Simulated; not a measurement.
`[OH][Ga]([OH])[CH2]F` and `[OH][Ga]([OH])[SH]` differ in one atom or group.

PBE0-D4/def2-TZVP geometries, multiplicity 1. Each molecule was computed in one conformer, which needn't be the lowest.

Scalar relativity is left out up to krypton.

```json
{"property": "HOMO energy (PBE/def2-TZVPP) / eV", "`[OH][Ga]([OH])[CH2]F`": "-6.92"}
{"property": "LUMO energy (ωB97M-V/def2-TZVPP) / eV", "`[OH][Ga]([OH])[CH2]F`": "1.32"}
{"property": "HOMO–LUMO gap (ωB97M-V/def2-TZVPP) / eV", "`[OH][Ga]([OH])[CH2]F`": "12.01"}
{"property": "HOMO–LUMO gap (PBE/def2-TZVPP) / eV", "`[OH][Ga]([OH])[CH2]F`": "5.64"}
{"property": "HOMO–LUMO gap (PBE0/def2-TZVPP) / eV", "`[OH][Ga]([OH])[CH2]F`": "8.03"}
{"property": "LUMO energy (PBE/def2-TZVPP) / eV", "`[OH][Ga]([OH])[CH2]F`": "-1.27"}
```

What does the change do to each property? (Estimate.)

Computed: 
```csv
property,`[OH][Ga]([OH])[SH]`,shift
HOMO energy (PBE/def2-TZVPP) / eV,-6.59,0.33
LUMO energy (ωB97M-V/def2-TZVPP) / eV,0.95,-0.37
HOMO–LUMO gap (ωB97M-V/def2-TZVPP) / eV,11.04,-0.97
HOMO–LUMO gap (PBE/def2-TZVPP) / eV,4.84,-0.80
HOMO–LUMO gap (PBE0/def2-TZVPP) / eV,7.06,-0.97
LUMO energy (PBE/def2-TZVPP) / eV,-1.75,-0.48
```

With PBE0 the HOMO rises by 0.52 eV and the LUMO falls by 0.46 eV, so the gap narrows by about 0.98 eV. PBE moves the HOMO by 0.33 eV and ωB97M-V by 0.60 eV.

Positive LUMOs are unbound, so they and the gaps depend on the basis.

Wall-clock times of runs on species here (7 to 9 atoms): PBE0-D4/def2-TZVPP single point (2 runs), 2.4 to 4.5 s each; wB97M-V/def2-TZVPP single point (2 runs), 9 to 13 s each; PBE0-D4/def2-TZVP relaxation (2 runs), 20 to 40 s each. They ran on 2 to 4 threads of AMD EPYC 7R13 or Arm Neoverse V2. The hosts were shared, and the program was a development build.
